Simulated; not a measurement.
Reactions of `FC=[CH][AlH2]`.

Computed with an electronic-structure code on PBE0-D4/def2-TZVP structures; ΔE is electronic, products minus reactants. CBS: MP2 limit from def2 TZ/QZ plus the TZ coupled-cluster correction, frozen cores. This one scheme is used for every species. Double bonds are as drawn, so ΔE can hold a change between cis and trans. DFT in def2-TZVPP. For Br outer-core shells are correlated without core-valence functions, which leaves a few kJ/mol of doubt a bond. Scalar relativity is left out up to krypton. One conformer a species, not always the lowest. Close contacts that the SMILES don't draw, and that count in the energies: H···Al 2.01 Å in `[AlH2][S][AlH][SiH3]`.

```
                                                               reaction  CCSD(T)/CBS(def2) (kJ/mol)
`F/C=[CH]/[AlH2]` + `[SiH3][AlH][SH]` → `[AlH2][S][AlH][SiH3]` + `C=CF`                        -106
          `F/C=[CH]/[AlH2]` + `N[SiH2]F` → `F[SiH2][NH][AlH2]` + `C=CF`                         -82
                        `F/C=[CH]/[AlH2]` + HBr → `F/C=C/Br` + `[AlH3]`                          96
                        `F/C=[CH]/[AlH2]` + HBr → `[AlH2][Br]` + `C=CF`                        -145
   `F/C=[CH]/[AlH2]` + `ClC1(Cl)BO1` → `[AlH2][C]1(Cl)BO1` + `F/C=C/Cl`                           ?
```

(1) Fill in the missing values. (Estimate.)

Largest T1 diagnostic: 0.015, for `[AlH2][C]1(Cl)BO1`.

## Answers

(1) The program gave: `F/C=[CH]/[AlH2]` + `ClC1(Cl)BO1` → `[AlH2][C]1(Cl)BO1` + `F/C=C/Cl`: +22.7 kJ/mol.

Wall-clock times of runs on species here (2 to 10 atoms): PBE0-D4/def2-TZVPP single point (13 runs), 0.35 to 8.5 s each; PBE0-D4/def2-TZVP relaxation (13 runs), 1.1 s to 2.3 min each; CCSD(T)/def2-TZVPP single point (13 runs), 0.85 s to 10 min each; PBE0-D4/def2-TZVP vibrational analysis (13 runs), 3.5 s to 4.4 min each. They ran on 2 threads of various AMD EPYC and Arm Neoverse processors (where recorded). Some hosts were shared, so the times are rough. The program was a development build.
